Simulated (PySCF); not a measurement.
Br$_{4}$Ti, charge +2, triplet, at a GFN2-xTB geometry of the parent state (such geometries of metal compounds can be far from the true shape) (the multiplicity is a formal guess); CAMB3LYP/STO-3G in PySCF.

Here is a job for PySCF.
```python
from pyscf import gto, scf, dft

mol = gto.M(
    atom='''
Ti   -0.000000   -0.000000   -0.000000
Br    1.853075   -0.535769   -1.362999
Br    0.728256    0.339164    2.221107
Br   -1.023839    1.971384   -0.802561
Br   -1.557492   -1.774778   -0.055547
''',
    basis='sto-3g',
    charge=2,
    spin=2,
    verbose=4,
)

mf = dft.UKS(mol)
mf.xc = 'camb3lyp'
mf.kernel()
mf.analyze()
```

What the program printed (banner, timings and long lists left out):

```
PySCF version 2.14.0

[INPUT] verbose = 4
[INPUT] num. atoms = 5
[INPUT] num. electrons = 160
[INPUT] charge = 2
[INPUT] spin (= nelec alpha-beta = 2S) = 2
[INPUT] symmetry False subgroup None
[INPUT] Mole.unit = angstrom
[INPUT] Symbol           X                Y                Z      unit          X                Y                Z       unit  Magmom
[...]
nuclear repulsion = 1698.46805720283
number of shells = 40
number of NR pGTOs = 270
number of NR cGTOs = 90
basis = sto-3g
ecp = {}

******** <class 'pyscf.dft.uks.UKS'> ********
method = UKS
initial guess = minao
damping factor = 0
level_shift factor = 0
DIIS = <class 'pyscf.scf.diis.CDIIS'>
diis_start_cycle = 1
diis_space = 8
diis_damp = 0
SCF conv_tol = 1e-09
SCF conv_tol_grad = None
SCF max_cycles = 50
direct_scf = True
direct_scf_tol = 1e-13
number electrons alpha = 81  beta = 79
XC library pyscf.dft.libxc version 7.1.2
    S. Lehtola, C. Steigemann, M. J. T. Oliveira, and M. A. L. Marques,  SoftwareX 7, 1–5 (2018)
XC functionals = camb3lyp
    T. Yanai, D. P. Tew, and N. C. Handy,  Chem. Phys. Lett. 393, 51 (2004)
radial grids:
    Treutler-Ahlrichs [JCP 102, 346 (1995); DOI:10.1063/1.469408] (M4) radial grids

becke partition: Becke, JCP 88, 2547 (1988); DOI:10.1063/1.454033
pruning grids: <function nwchem_prune>
grids dens level: 3
symmetrized grids: False
atomic radii adjust function: <function treutler_atomic_radii_adjust>
small_rho_cutoff = 0
Set gradient conv threshold to 3.16228e-05
tot grids = 102600
init E= -11010.3919958608

cycle= 1 E= -11024.3528575549  delta_E=  -14  |g|= 0.531  |ddm|= 2.39
cycle= 2 E= -11022.3916302196  delta_E= 1.96  |g|= 2.08  |ddm|= 2.85
cycle= 3 E= -11024.6003152587  delta_E= -2.21  |g|= 0.159  |ddm|= 1.84
cycle= 4 E= -11024.6189965952  delta_E= -0.0187  |g|= 0.0327  |ddm|= 0.283
cycle= 5 E= -11024.6209878466  delta_E= -0.00199  |g|= 0.0191  |ddm|= 0.142
cycle= 6 E= -11024.6219616448  delta_E= -0.000974  |g|= 0.00589  |ddm|= 0.0889
cycle= 7 E= -11024.6221920867  delta_E= -0.00023  |g|= 0.00176  |ddm|= 0.0681
cycle= 8 E= -11024.6222114846  delta_E= -1.94e-05  |g|= 0.00134  |ddm|= 0.0147
cycle= 9 E= -11024.6222256094  delta_E= -1.41e-05  |g|= 0.000942  |ddm|= 0.013
cycle= 10 E= -11024.6222359362  delta_E= -1.03e-05  |g|= 0.000723  |ddm|= 0.0119
cycle= 11 E= -11024.6222480849  delta_E= -1.21e-05  |g|= 0.000675  |ddm|= 0.0169
cycle= 12 E= -11024.6222577776  delta_E= -9.69e-06  |g|= 0.000546  |ddm|= 0.0151
cycle= 13 E= -11024.6222702287  delta_E= -1.25e-05  |g|= 0.000476  |ddm|= 0.0225
cycle= 14 E= -11024.6222760464  delta_E= -5.82e-06  |g|= 0.000469  |ddm|= 0.0107
cycle= 15 E= -11024.6222835702  delta_E= -7.52e-06  |g|= 0.000462  |ddm|= 0.0138
cycle= 16 E= -11024.6222943818  delta_E= -1.08e-05  |g|= 0.000448  |ddm|= 0.0204
cycle= 17 E= -11024.6223333948  delta_E= -3.9e-05  |g|= 0.000452  |ddm|= 0.0804
cycle= 18 E= -11024.6223494451  delta_E= -1.61e-05  |g|= 0.000433  |ddm|= 0.0396
cycle= 19 E= -11024.6223466993  delta_E= 2.75e-06  |g|= 0.000387  |ddm|= 0.00771
cycle= 20 E= -11024.6223835923  delta_E= -3.69e-05  |g|= 0.00188  |ddm|= 0.196
cycle= 21 E= -11024.6223834863  delta_E= 1.06e-07  |g|= 0.0019  |ddm|= 0.000916
cycle= 22 E= -11024.6223868018  delta_E= -3.32e-06  |g|= 0.00162  |ddm|= 0.00472
cycle= 23 E= -11024.6223907579  delta_E= -3.96e-06  |g|= 0.000797  |ddm|= 0.0214
cycle= 24 E= -11024.6223938195  delta_E= -3.06e-06  |g|= 0.000446  |ddm|= 0.0168
cycle= 25 E= -11024.6223962617  delta_E= -2.44e-06  |g|= 0.000128  |ddm|= 0.0254
cycle= 26 E= -11024.6223965593  delta_E= -2.98e-07  |g|= 7.17e-05  |ddm|= 0.00462
cycle= 27 E= -11024.6223967262  delta_E= -1.67e-07  |g|= 9.12e-05  |ddm|= 0.0108
cycle= 28 E= -11024.6223967286  delta_E= -2.32e-09  |g|= 4.62e-05  |ddm|= 0.00627
cycle= 29 E= -11024.6223967426  delta_E= -1.4e-08  |g|= 3.2e-05  |ddm|= 0.00061
cycle= 30 E= -11024.622396802  delta_E= -5.94e-08  |g|= 2.72e-05  |ddm|= 0.00228
cycle= 31 E= -11024.6223968415  delta_E= -3.95e-08  |g|= 2.37e-05  |ddm|= 0.00276
[...]
converged SCF energy = -11024.6223970119  <S^2> = 2.0572195  2S+1 = 3.0379069
Total Energy =                      -11024.622397011937210
[...]
spin_pop of  0 Ti 2px      -0.00000
spin_pop of  0 Ti 2py       0.00000
spin_pop of  0 Ti 2pz      -0.00000
spin_pop of  0 Ti 3px      -0.00006
spin_pop of  0 Ti 3py      -0.00004
spin_pop of  0 Ti 3pz      -0.00005
spin_pop of  0 Ti 4px      -0.02253
spin_pop of  0 Ti 4py      -0.01275
spin_pop of  0 Ti 4pz      -0.01763
spin_pop of  0 Ti 3dxy     -0.05423
spin_pop of  0 Ti 3dyz     -0.04464
spin_pop of  0 Ti 3dz^2    -0.05511
spin_pop of  0 Ti 3dxz     -0.06988
spin_pop of  0 Ti 3dx2-y2   -0.05823
spin_pop of  1 Br 1s        0.00000
spin_pop of  1 Br 2s        0.00000
spin_pop of  1 Br 3s        0.00001
spin_pop of  1 Br 4s        0.00109
spin_pop of  1 Br 2px       0.00000
spin_pop of  1 Br 2py       0.00000
spin_pop of  1 Br 2pz       0.00000
spin_pop of  1 Br 3px       0.00011
spin_pop of  1 Br 3py       0.00023
spin_pop of  1 Br 3pz       0.00017
spin_pop of  1 Br 4px       0.11043
spin_pop of  1 Br 4py       0.25262
spin_pop of  1 Br 4pz       0.18163
spin_pop of  1 Br 3dxy     -0.00000
spin_pop of  1 Br 3dyz     -0.00000
spin_pop of  1 Br 3dz^2    -0.00000
spin_pop of  1 Br 3dxz     -0.00001
spin_pop of  1 Br 3dx2-y2   -0.00000
spin_pop of  2 Br 1s        0.00000
spin_pop of  2 Br 2s        0.00000
spin_pop of  2 Br 3s        0.00000
spin_pop of  2 Br 4s        0.00130
spin_pop of  2 Br 2px       0.00000
spin_pop of  2 Br 2py       0.00000
spin_pop of  2 Br 2pz       0.00000
spin_pop of  2 Br 3px       0.00045
spin_pop of  2 Br 3py       0.00004
spin_pop of  2 Br 3pz       0.00005
spin_pop of  2 Br 4px       0.50045
spin_pop of  2 Br 4py       0.04347
spin_pop of  2 Br 4pz       0.05690
spin_pop of  2 Br 3dxy     -0.00000
spin_pop of  2 Br 3dyz     -0.00000
spin_pop of  2 Br 3dz^2    -0.00001
spin_pop of  2 Br 3dxz     -0.00001
spin_pop of  2 Br 3dx2-y2   -0.00000
spin_pop of  3 Br 1s        0.00000
spin_pop of  3 Br 2s        0.00000
spin_pop of  3 Br 3s        0.00000
spin_pop of  3 Br 4s        0.00130
spin_pop of  3 Br 2px       0.00000
spin_pop of  3 Br 2py       0.00000
spin_pop of  3 Br 2pz       0.00000
spin_pop of  3 Br 3px       0.00024
spin_pop of  3 Br 3py       0.00002
spin_pop of  3 Br 3pz       0.00028
spin_pop of  3 Br 4px       0.27165
spin_pop of  3 Br 4py       0.01769
spin_pop of  3 Br 4pz       0.31143
spin_pop of  3 Br 3dxy     -0.00001
spin_pop of  3 Br 3dyz     -0.00001
spin_pop of  3 Br 3dz^2    -0.00000
spin_pop of  3 Br 3dxz     -0.00000
spin_pop of  3 Br 3dx2-y2   -0.00000
spin_pop of  4 Br 1s        0.00000
spin_pop of  4 Br 2s        0.00000
spin_pop of  4 Br 3s        0.00000
spin_pop of  4 Br 4s        0.00130
spin_pop of  4 Br 2px       0.00000
spin_pop of  4 Br 2py       0.00000
spin_pop of  4 Br 2pz       0.00000
spin_pop of  4 Br 3px       0.00019
spin_pop of  4 Br 3py       0.00014
spin_pop of  4 Br 3pz       0.00021
spin_pop of  4 Br 4px       0.21388
spin_pop of  4 Br 4py       0.15507
spin_pop of  4 Br 4pz       0.23178
spin_pop of  4 Br 3dxy     -0.00001
spin_pop of  4 Br 3dyz     -0.00000
spin_pop of  4 Br 3dz^2    -0.00000
spin_pop of  4 Br 3dxz     -0.00000
spin_pop of  4 Br 3dx2-y2   -0.00001
 ** Mulliken Spin Density (per atom)  **
spin density of  0 Ti =     -0.35404
spin density of  1 Br =      0.54626
spin density of  2 Br =      0.60263
spin density of  3 Br =      0.60259
spin density of  4 Br =      0.60255
 ** Mulliken pop alpha/beta on meta-lowdin orthogonal AOs **
 ** Mulliken pop       alpha | beta **
In total            81.00000 | 79.00000
 ** Mulliken atomic charges   ( Nelec_alpha | Nelec_beta ) **
charge of  0Ti =      0.94518  (    10.35039     10.70443 )
charge of  1Br =      0.23911  (    17.65358     17.10731 )
charge of  2Br =      0.27192  (    17.66536     17.06272 )
charge of  3Br =      0.27191  (    17.66534     17.06275 )
charge of  4Br =      0.27188  (    17.66534     17.06278 )

WARN: System has nonzero charge 2; the dipole moment is origin-dependent.
Location of origin: [0. 0. 0.]

Dipole moment(X, Y, Z, Debye): -0.24822,  0.07208,  0.18296
```
